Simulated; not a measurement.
`O=C=C=C[SiH3]` + `FCS` → `FCS[SiH3]` + `C=C=C=O`  (ligand exchange at the Si–C bond)

Program: an electronic-structure code. Geometries: PBE0-D4/def2-TZVP. ΔE: electronic, gas phase. CCSD(T)/CBS adds triple-zeta CCSD(T) − MP2 to the extrapolated MP2 energy (def2 sets, frozen cores). Functionals use def2-TZVPP. Each species was taken in one conformer, which may not be the lowest.

| level | ΔE (eV) |
| --- | --- |
| PBE | -0.53 |
| MP2/def2-TZVPP | -0.55 |

Question: What does CCSD(T)/CBS give? (Estimate.)

Answer: the program gave: -0.55 eV. The listed levels differ from it by 0.02, 0.00 eV.

Largest T1 diagnostic among the species: 0.018.

Leaving LDA and LC-ωPBE aside and taking each functional with its dispersion term where it has one, the values, not all of them listed here, spread over 0.05 eV, from r2SCAN0-D4 to BLYP-D4. From BLYP to BHLYP (50 % exact exchange), in def2-TZVPP and without D4, ΔE moves by −0.04 eV.

CCSD(T)/CBS has its own doubt, a few kJ/mol and more with outer-core shells, so smaller differences from it don't rank the levels.

Wall-clock times of runs on species here (6 to 9 atoms): BLYP-D4/def2-TZVPP single point (4 runs), 0.95 to 2.7 s each; PBE0-D4/def2-TZVP vibrational analysis (4 runs), 38 s to 2.6 min each. They ran on 2 threads of various AMD EPYC and Arm Neoverse processors. The hosts were shared, and the program was a development build.
